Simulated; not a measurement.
Ionisation ladder of lithium, from Li I to Li III. Each ion is in the ground configuration listed by NIST, and IE = E(next ion) - E(this ion), with E = 0 for the bare nucleus. All-electron calculation, non-relativistic Kohn-Sham, PBE, spin-polarised, spherical densities, point nucleus; open shells are filled with parallel spins first. Program: a radial shooting solver on a logarithmic mesh with Libxc functionals.

species  configuration  E (hartree)  IE, Delta-SCF (eV)  <r> HOMO (bohr)  IE, NIST (eV)    kind  error (eV)
Li I          [He] 2s1     -7.46218               5.590             3.79          5.392    exp.      +0.198
Li II             [He]     -7.25675              75.361            0.579         75.640  theory      -0.279
Li III             1s1     -4.48729              122.11            0.505         122.45  theory        -0.3

Reference values: NIST Atomic Spectra Database (exp. = measured, semi-emp. = semi-empirical, theory = theoretical value adopted there). The ionisation energy per charge of the ion left behind rises most, in proportion, at Li II ([He]), from 5.590 to 37.680 eV.

Run times: 3 timed runs behind this needed 0.03 to 3.2 s of wall time each, on one thread (processor not recorded).
